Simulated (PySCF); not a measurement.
**Does the structure fit the spectrum?**

A compound C$_{5}$H$_{4}$FN gives the data below (simulated from a calculation) and was assigned the structure `Fc1ccccn1`.

¹³C{¹H} NMR (computed): δ 176.2 (C, d, J = 331.4 Hz), 158.1 (CH, d, J = 3.3 Hz, 2C), 116.0 (CH, d, J = 11.5 Hz, 2C).

¹H NMR (300 MHz, computed): δ 8.75 (dd, J = 8.9, 6.3 Hz, 2H), 6.97 (dd, J = 9.1, 6.3 Hz, 2H).

- J: B3LYP/pcJ-1 (spin–dipole term only in couplings to heteroatoms)
- shielding tensors at PBE0/pcSseg-1 (GIAO)
- geometry: PBE0-D3(BJ)/def2-SVP
- code: PySCF 2.14.0 with density-fitted response routines
- one conformer, rapidly exchanging positions averaged, no solvent model, non-relativistic Hamiltonian

Referencing at the same level of theory: TMS for ¹H and ¹³C.

Task: Compare with the shifts computed for the proposed structure, pairing carbons in order of shift.

Result: Atom-mapped SMILES (the numbers label the heavy atoms): `[F:1][c:2]1[cH:3][cH:4][cH:5][cH:6][n:7]1`. Each H is labelled by its parent atom.

```tsv
atom	computed for proposal	given list	difference
C2	170.6	176.2	-5.6
C6	154.6	158.1	-3.5
C4	145.8	158.1	-12.3
C5	125.3	116.0	+9.3
C3	114.0	116.0	-2.0
```

The rms difference is 7.6 ppm and the largest -12.3 ppm at C4 (aromatic CH). The proposal also would give 5 carbon signals, not 3. The proposal doesn't fit.

Task: Which isomer fits?

Result: `Fc1ccncc1`.

1. Carbon types of the structure: 1 × C, 4 × CH, which accounts for all hydrogens.
2. δC 176.2: aromatic carbon bearing fluorine; an ipso carbon deshielded by its heteroatom.
3. δC 158.1: aromatic CH next to a ring nitrogen; the adjacent pyridine-type nitrogen withdraws density from it.
4. δC 116.0: aromatic CH.
5. δH 8.75: hydrogen on an aromatic CH next to a ring nitrogen; ring current plus the neighbouring ring nitrogen.
6. The protons at 6.97 and 8.75 share a coupling of 6.3 Hz (vicinal, an ortho-type coupling).

Other isomers checked: Fc1cccnc1 (rms 11.3 ppm).

The data come from this structure; uniqueness wasn't tested.

Common functionals overestimate the size of one-bond C–F couplings by tens of Hz; these are unscaled. Multiplet labels drop couplings under 1 Hz and merge nearly equal ones. Couplings among chemically equivalent protons are left out too, so labels in AA′BB′ or AA′XX′ sets are apparent multiplicities. Unscaled 3J(H,H) at this level run about 10 % above measured values. Shifts are as computed. Against solution values, carbons near 30 ppm lie about +2 ppm off and those near 130 ppm about +5 ppm. Of 1211 compounds with measured shifts, 218 miss one by over three times the rms of a fit or turn the order of signals round; such compounds aren't used in these exercises.

Wall-clock times with 11 atoms in the input: PBE0/pcSseg-1 NMR shielding (3 runs), 11 to 18 s each; B3LYP/pcJ-1 indirect spin-spin coupling, 36 s. They ran on one thread (processor not recorded). This isn't a like-for-like benchmark.
